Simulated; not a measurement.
`O[SiH2][CH2][GeH3]` + `BNC` → `B[N](C)[GeH3]` + `C[SiH2]O`  (ligand exchange at a Ge–C bond)

Calculated with an electronic-structure code (gas phase, PBE0-D4/def2-TZVP geometries, no zero-point term in ΔE). CCSD(T)/CBS adds triple-zeta CCSD(T) − MP2 to the extrapolated MP2 energy (def2 sets, frozen cores). This one scheme is used for every species. DFT in def2-TZVPP. HSE06 is defined as in plane-wave codes. For Ge outer-core shells are correlated without core-valence functions, which leaves a few kJ/mol of doubt a bond. Scalar relativity is left out up to krypton. Each species was taken in one conformer, which may not be the lowest.

`O[SiH2][CH2][GeH3]`:

```xyz
12

O    -0.331   -1.020    1.862
Si    0.080   -1.439    0.319
C     0.639    0.028   -0.682
Ge   -0.534    1.591   -0.508
H     0.372   -0.788    2.470
H     1.151   -2.477    0.335
H    -1.157   -2.005   -0.271
H     1.652    0.329   -0.400
H     0.672   -0.259   -1.738
H    -0.357    2.230    0.879
H    -0.182    2.637   -1.582
H    -2.004    1.173   -0.685
```

`BNC`:

Cartesian coordinates in Å:
```
B -0.014 1.104 0.875
N 0.472 0.219 -0.070
C -0.213 -0.928 -0.620
H -1.119 0.938 1.310
H 0.683 2.010 1.230
H 1.401 0.355 -0.438
H -1.203 -0.998 -0.170
H -0.333 -0.842 -1.704
H 0.326 -1.857 -0.411
```

`B[N](C)[GeH3]`:

Cartesian coordinates in Å:
```
B 0.540 -0.357 -1.528
N 0.012 -0.141 -0.260
C -1.081 -0.931 0.279
Ge 0.667 1.188 0.866
H 1.442 0.330 -1.916
H 0.079 -1.229 -2.213
H -1.392 -1.678 -0.453
H -1.946 -0.303 0.520
H -0.783 -1.451 1.196
H -0.495 2.140 1.205
H 1.801 1.914 0.141
H 1.156 0.517 2.162
```

`C[SiH2]O`:

Z-matrix (Å, degrees):
```
C
Si 1 1.863
H 1 1.093 2 111.0
H 1 1.094 2 110.2 3 119.8
H 1 1.093 2 111.5 3 -120.7
O 2 1.652 1 112.6 3 57.7
H 2 1.492 1 108.9 3 -179.5
H 2 1.483 1 110.6 3 -59.4
H 6 0.957 2 117.7 1 68.6
```

```tsv
level	ΔE (kJ/mol)	difference from CCSD(T)/CBS
revPBE-D4	-4.5	1.8
B97M-V	-8.3	-2.0
r2SCAN0-D4	-3.8	2.5
HSE06-D4	-1.5	4.8
BHLYP-D4	-6.6	-0.3
CAM-B3LYP-D4	-7.1	-0.8
PBE	-1.7	4.6
BLYP	-6.7	-0.4
r2SCAN	-5.0	1.3
PBE0	-1.4	4.9
r2SCAN0	-3.8	2.5
CAM-B3LYP	-7.1	-0.8
SCS-MP2/def2-TZVPP	-11.6	-5.3
SCS-MP2/def2-QZVPP	-10.5	-4.2
MP2/CBS(def2)	-7.7	-1.4
CCSD/CBS(def2)	-5.8	0.5
CCSD(T)/CBS	-6.3	0
```

Largest T1 diagnostic among the species: 0.013.

Leaving LDA and LC-ωPBE aside and taking each functional with its dispersion term where it has one, the values, not all of them listed here, spread over 7.0 kJ/mol, from B2PLYP to HSE06-D4.

CCSD(T)/CBS has its own doubt, a few kJ/mol and more with outer-core shells, so smaller differences from it don't rank the levels.

Wall times of runs on species here (9 to 12 atoms): revPBE-D4/def2-TZVPP single point (4 runs), 0.75 to 4 s each on 2 to 4 threads; PBE-D4/def2-TZVPP single point (4 runs), 0.9 to 4.9 s each on 2 to 4 threads; BHLYP-D4/def2-TZVPP single point (4 runs), 0.85 to 7 s each on 2 to 4 threads; B3LYP-D4/def2-TZVPP single point (4 runs), 1.1 to 10 s each on 2 to 4 threads; B97M-V/def2-TZVPP single point (4 runs), 2.5 to 19 s each on 2 to 4 threads; PBE0-D4/def2-TZVP vibrational analysis (4 runs), 28 s to 4.9 min each on 2 to 4 threads, plus one NVIDIA H100 GPU for one of the runs. They ran on AMD EPYC 7R13 or Arm Neoverse V2 (where recorded). Some hosts and some GPUs were shared, so the times are rough. The program was a development build.
